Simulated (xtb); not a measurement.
H7Ge3, charge +1, triplet, at a GFN2-xTB geometry of the parent state (a state made from the parent by changing its charge; the spin is typed, not shown lowest).

xtb was given this input:
```
$ xtb mol.xyz --gfn 0 --chrg 1 --uhf 2 --json

# file mol.xyz
10

Ge     2.10517554     0.54051436    -0.10919546
Ge    -0.00563252    -0.83524461    -0.31411697
Ge    -2.08063601     0.28223317     0.41586544
H      3.14162092     0.62685163     1.04993903
H      2.73953943     1.57426415    -1.08683045
H      0.23661917    -1.17295556    -1.78334654
H      0.57347034    -2.02605648     0.44626259
H     -3.15341794    -0.74232271     0.24126009
H     -2.26261313     1.47000286    -0.47692958
H     -1.88024295     0.67012238     1.84794890
```

**Question.** What is the computed total energy (GFN0-xTB run with xtb)?

**Answer.** -8.3336 Eh

**Question.** Give the partial charges in atom order at the level GFN0-xTB.

**Answer.** Ge1 0.48, Ge2 0.45, Ge3 0.54, H4 -0.04, H5 -0.04, H6 -0.09, H7 -0.08, H8 -0.06, H9 -0.08, H10 -0.08
